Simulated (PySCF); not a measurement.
Molfile (atoms numbered from 1):
```
C7H13NOSi
     RDKit          3D

 23 23  0  0  0  0  0  0  0  0999 V2000
   -3.1265   -1.6158    0.7934 C   0  0  0  0  0  0  0  0  0  0  0  0
   -1.8094   -1.0716    0.6998 N   0  0  0  0  0  0  0  0  0  0  0  0
   -1.6315    0.0943    0.2603 C   0  0  0  0  0  0  0  0  0  0  0  0
   -0.2975    0.6933    0.1441 C   0  0  1  0  0  0  0  0  0  0  0  0
   -0.0763    2.1548   -1.0545 Si  0  0  0  0  0  4  0  0  0  0  0  0
    0.5492    0.6990    1.3774 C   0  0  0  0  0  0  0  0  0  0  0  0
    0.8685   -0.2812    0.2810 C   0  0  2  0  0  0  0  0  0  0  0  0
    2.0146    0.0088   -0.5796 C   0  0  0  0  0  0  0  0  0  0  0  0
    2.9998   -1.1070   -0.7896 C   0  0  0  0  0  0  0  0  0  0  0  0
    2.1460    1.0998   -1.1033 O   0  0  0  0  0  0  0  0  0  0  0  0
   -3.3103   -1.8943    1.8324 H   0  0  0  0  0  0  0  0  0  0  0  0
   -3.9111   -0.9235    0.4564 H   0  0  0  0  0  0  0  0  0  0  0  0
   -3.1648   -2.5268    0.1936 H   0  0  0  0  0  0  0  0  0  0  0  0
   -2.4650    0.7333   -0.0689 H   0  0  0  0  0  0  0  0  0  0  0  0
    0.1455    1.7126   -2.4257 H   0  0  0  0  0  0  0  0  0  0  0  0
   -1.4334    2.7483   -1.0592 H   0  0  0  0  0  0  0  0  0  0  0  0
    0.7913    3.1822   -0.4979 H   0  0  0  0  0  0  0  0  0  0  0  0
    1.2321    1.5236    1.5215 H   0  0  0  0  0  0  0  0  0  0  0  0
    0.1382    0.2842    2.2869 H   0  0  0  0  0  0  0  0  0  0  0  0
    0.6385   -1.3190    0.4791 H   0  0  0  0  0  0  0  0  0  0  0  0
    3.8192   -0.7771   -1.4227 H   0  0  0  0  0  0  0  0  0  0  0  0
    2.4930   -1.9487   -1.2578 H   0  0  0  0  0  0  0  0  0  0  0  0
    3.3853   -1.4422    0.1712 H   0  0  0  0  0  0  0  0  0  0  0  0
  1  2  1  0
  2  3  2  0
  3  4  1  0
  4  5  1  6
  4  6  1  0
  6  7  1  0
  7  8  1  0
  8  9  1  0
  8 10  2  0
  7  4  1  0
  1 11  1  0
  1 12  1  0
  1 13  1  0
  3 14  1  0
  5 15  1  0
  5 16  1  0
  5 17  1  0
  6 18  1  0
  6 19  1  0
  7 20  1  1
  9 21  1  0
  9 22  1  0
  9 23  1  0
M  END
```

[PySCF 2.14.0 with density-fitted response routines: GIAO PBE0/pcSseg-1 shieldings; coordinates at the GFN2-xTB level; equivalent nuclei averaged; non-relativistic; one computed conformer; no solvent]

Shifts are taken against calculated references (same method and geometry level): ¹³C vs TMS.

Problem. Do the ¹³C shifts follow the atomic charges (in e)? Tabulate both.

Solution. 
| atoms | hybridisation | δ (ppm) | σ para (ppm) | Hirshfeld | IAO | Mulliken | ESP-fitted |
| --- | --- | --- | --- | --- | --- | --- | --- |
| C8 | sp2 | 218.3 | -285 | +0.18 | +0.40 | +0.29 | +0.78 |
| C3 | sp2 | 172.1 | -237 | +0.05 | +0.04 | +0.21 | +0.45 |
| C1 | sp3 | 50.7 | -109 | -0.07 | -0.30 | -0.09 | -0.35 |
| C6 | sp3 | 37.2 | -104 | -0.07 | -0.24 | -0.04 | -0.31 |
| C7 | sp3 | 36.5 | -106 | -0.06 | -0.19 | -0.23 | -0.26 |
| C9 | sp3 | 32.9 | -98 | -0.12 | -0.47 | -0.23 | -0.64 |
| C4 | sp3 | 24.0 | -97 | -0.08 | -0.26 | -0.61 | -0.29 |

Correlation coefficients of δ with charge over these carbons: Hirshfeld +0.96, IAO +0.92, Mulliken +0.84, ESP-fitted +0.97; with the paramagnetic shielding -1.00. Among the 5 sp3 carbons alone: Hirshfeld +0.30, IAO +0.05, Mulliken +0.80, ESP-fitted +0.04. With so few points, grouped by hybridisation, these coefficients are fragile. Charge is one influence among several: hybridisation and low-lying excitations act through the paramagnetic term.

Shifts are as computed. Against solution values, carbons near 30 ppm lie about +3 ppm off and those near 130 ppm about +5 ppm. Of 1309 compounds with measured shifts, 239 miss one by over three times the rms of a fit or turn the order of signals round; such compounds aren't used in these exercises.

Cost: the PBE0/pcSseg-1 NMR shielding run behind this (23 atoms in its input) needed 3.2 min on one thread of Intel Xeon at 2.5 GHz, with a peak memory of 1.1 GiB. The host was shared with other jobs, which can slow a run.
